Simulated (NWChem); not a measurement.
```csv
,SMILES,formula,geometry optimised at
A,O=S(F)F,SOF2,PBE0/def2-SVP
B,C1CCCC=1,C5H8,PBE0/def2-SVP
C,FC(F)Cl,CHClF2,PBE0/def2-SVP
D,C(F)(F)(F)C(F)(F)F,C2F6,PBE0/def2-SVP
```

**Question.** Rank by dipole moment, lowest first, as NWChem gives it at B3LYP/6-31+G*. Flexible species stand in one conformer each, which need not be the lowest.

**Answer.** D (0.00 D), B (0.26 D), C (1.52 D), A (1.94 D)
